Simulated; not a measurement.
Coupled-cluster diagnostics for C₈S⁺.

Geometry of the doublet (PBE0-D4/def2-SVP):

Cartesian coordinates in Å:
```
S 0.459 -0.678 2.179
C 1.377 0.862 -1.403
C -1.623 -0.688 0.751
C -1.143 -0.996 1.929
C 0.583 -0.029 0.489
C -0.755 -0.125 -0.185
C 0.259 0.825 -2.082
C -0.804 0.343 -1.500
C 1.648 0.486 -0.179
```

Correlated methods freeze 13 core orbitals. Another isomer (doublet) lies 2.70 eV lower at PBE0-D4/def2-TZVP; other spin states weren't run for this one.

(1) Estimate the CCSD(T) correlation energy, the shares of MP2 and (T), T1 and the reference's ⟨S²⟩ for: charge 1, doublet, own geometry in def2-SVP; and the rough time on 4 threads of Arm Neoverse V2 on a shared host.

## Answers

(1) 
```json
{"state": "charge 1, doublet, own geometry", "basis": "def2-SVP", "correlation (eV)": "-29.151", "MP2 share (%)": "82.1", "(T) share (%)": "6.0", "T1": "0.075", "⟨S²⟩ (pure)": "4.09 (0.75)", "wall time": "75 s", "remarks": "flagged by the program, large T1, spin-contaminated"}
```
Customary marks for T1 are 0.02 (closed shells), 0.045 (open shells) and about 0.05 (3d metals). T1 exceeds 0.02 in 1 of 1 rows and 0.045 in 1; the higher it lies, the less the single-reference result can be trusted.
